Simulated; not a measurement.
A set of 12 reactions (ligand exchange), with CCSD(T)/CBS values in kJ/mol:

```
                                                                                          reaction      ΔE
                                           `C[SiH2][SiH2][SeH]` + NH₃ → `N[SiH2][SeH]` + `C[SiH3]`   -48.9
                                     `O[SiH](O)C[SiH](Cl)Cl` + H₂S → `S[SiH](Cl)Cl` + `C[SiH](O)O`   -31.7
                              `FCCC[SiH3]` + `[OH][Sc]([F])[F]` → `[F][Sc]([F])[O][SiH3]` + `CCCF`  -120.3
                                  `C[SiH2][SiH2][SeH]` + `P[SeH]` → `P[Se][SiH2][SeH]` + `C[SiH3]`   -65.0
                                     `BC[CH2][ZnH]` + `CN[SiH2]F` → `BN(C)[SiH2]F` + `C[CH2][ZnH]`  -136.7
`[SiH3][SiH2][GeH2][SiH2][SiH3]` + `[NH2][AlH2]` → `[AlH2][NH][SiH2][SiH3]` + `[SiH3][SiH2][GeH3]`   -13.9
                               `OC([SiH3])[SiH2]Cl` + `O[SiH2]S` → `[SiH3]O[SiH2]S` + `OC[SiH2]Cl`  -109.8
                                        `N[SiH](F)[O][SbH2]` + CH₃SH → `C[S][SbH2]` + `N[SiH](O)F`   -32.1
                                                               `BN` + `[SiH3]S` → `BS[SiH3]` + NH₃    49.9
                                       `B[SiH2]/C=C/O` + `B[SiH2]O` → `BO[SiH2]B` + `O/C=C/[SiH3]`  -175.7
                                  `O[SiH2]C#[C][GeH2][OH]` + H₂S → `[OH][GeH2][SH]` + `C#C[SiH2]O`   -33.5
                                             `C[O][SnH2][SeH]` + CH₃NH₂ → `C[NH][SnH2][O]C` + H₂Se    86.1
```

Isolated molecules relaxed with PBE0-D4/def2-TZVP; ΔE leaves out vibrations. CCSD(T)/CBS is the MP2 limit (def2-TZVPP, def2-QZVPP) plus CCSD(T) − MP2 in def2-TZVPP, frozen cores. This one scheme is used for every species. Double bonds are as drawn, so ΔE can hold a change between cis and trans. DFT in def2-TZVPP. B3LYP here is the variant with VWN-RPA as its local correlation; programs differ in this. def2 core potentials past Kr. For Ge, Sb, Sc, Se, Sn outer-core shells are correlated without core-valence functions, which leaves a few kJ/mol of doubt a bond. Scalar relativity is left out up to krypton. Each species was taken in one conformer, which may not be the lowest.

(1) Give the mean, mean absolute and largest difference (level minus CCSD(T)/CBS, kJ/mol) for: PBE-D4, PBE0-D4, ωB97X-V, PBE, r2SCAN, B3LYP, HF/def2-TZVPP, SCS-MP2/def2-TZVPP, CCSD/def2-TZVPP, CCSD(T)/def2-TZVPP, HF/def2-QZVPP, MP2/def2-QZVPP, SCS-MP2/def2-QZVPP, MP2/CBS(def2). (Estimate.)

The largest T1 diagnostic in the set is 0.017, for `[OH][Sc]([F])[F]` (customary mark 0.02).

CCSD(T)/CBS is a level of theory with its own doubt, and the functionals carry their triple-zeta basis error, so these figures describe this set and don't rank the functionals.

Results:

(1) The program gave:
```csv
level,mean,mean absolute,largest
PBE-D4,8.7,11.1,38.9
PBE0-D4,6.2,8.5,27.4
ωB97X-V,1.7,3.1,6.7
PBE,7.0,10.9,36.1
r2SCAN,2.4,4.6,22.2
B3LYP,-2.6,6.6,-15.6
HF/def2-TZVPP,-13.4,18.5,-81.8
SCS-MP2/def2-TZVPP,-3.7,6.0,-11.9
CCSD/def2-TZVPP,-1.2,4.6,-13.7
CCSD(T)/def2-TZVPP,0.4,2.8,-6.6
HF/def2-QZVPP,-14.0,19.5,-83.1
MP2/def2-QZVPP,-1.7,3.5,-10.3
SCS-MP2/def2-QZVPP,-4.2,5.6,-11.8
MP2/CBS(def2),-1.7,4.0,-11.9
```

Wall-clock times of runs on species here (3 to 17 atoms): PBE-D4/def2-TZVPP single point (44 runs), 0.2 to 16 s each on 2 to 4 threads, plus one NVIDIA H100 GPU for 4 of the runs; PBE0-D4/def2-TZVPP single point (44 runs), 0.25 to 19 s each on 2 to 4 threads, plus one NVIDIA H100 GPU for 4 of the runs; CCSD(T)/def2-QZVPP single point (7 runs), 7.5 to 77 s each on 2 to 4 threads, plus one NVIDIA H100 GPU for one of the runs; MP2/def2-QZVPP single point (34 runs), 4.4 to 74 s each on 2 to 4 threads, plus one NVIDIA H100 GPU for 5 of the runs; CCSD(T)/def2-TZVPP single point (42 runs), 0.3 s to 7 min each on 2 to 4 threads, plus one NVIDIA H100 GPU for 7 of the runs; PBE0-D4/def2-TZVP vibrational analysis (34 runs), 2.9 s to 7.7 min each on 2 to 4 threads. They ran on various AMD EPYC, Arm Neoverse and Intel Xeon processors (where recorded). Some hosts and some GPUs were shared, and the program was a development build.
